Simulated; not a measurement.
Computed with an electronic-structure code on PBE0-D4/def2-TZVP structures; ΔE is electronic, products minus reactants. CCSD(T)/CBS is the MP2 limit (def2-TZVPP, def2-QZVPP) plus CCSD(T) − MP2 in def2-TZVPP, frozen cores. This one scheme is used for every species. DFT in def2-TZVPP. One conformer a species, not always the lowest.

Reaction (ligand exchange at the Si–C bond): `C=C[SiH]1CN1` + `BN` → `BN[SiH]1CN1` + ethylene

```json
{"species": "`C=C[SiH]1CN1`", "r2SCAN energy (Eh)": "-462.66684"}
{"species": "`BN`", "r2SCAN energy (Eh)": "-82.01713"}
{"species": "`BN[SiH]1CN1`", "r2SCAN energy (Eh)": "-466.13966"}
{"species": "`C=C`", "r2SCAN energy (Eh)": "-78.56246"}
```

(1) Work out ΔE.

Largest T1 diagnostic among the species: 0.013.

Answers

(1) ΔE = (-466.13966) + (-78.56246) − (-462.66684) − (-82.01713) = -0.01815 Eh = -11.4 kcal/mol. CCSD(T)/CBS gives -12.6 kcal/mol.

From PBE to PBE0 (25 % exact exchange), in def2-TZVPP and without D4, ΔE moves by −1.3 kcal/mol. In def2-TZVPP, CCSD(T) changes the Hartree–Fock value by +3.3 kcal/mol (the triples alone add +0.6 kcal/mol) and MP2 changes it by +3.3 kcal/mol.

Wall-clock times of runs on species here (6 to 12 atoms): PBE0-D4/def2-TZVPP single point (4 runs), 0.5 to 3.2 s each; CCSD(T)/def2-TZVPP single point (4 runs), 2.1 s to 2.8 min each. They ran on 2 to 4 threads of various AMD EPYC, Arm Neoverse and Intel Xeon processors (where recorded). Some hosts were shared with other jobs. The program was a development build.
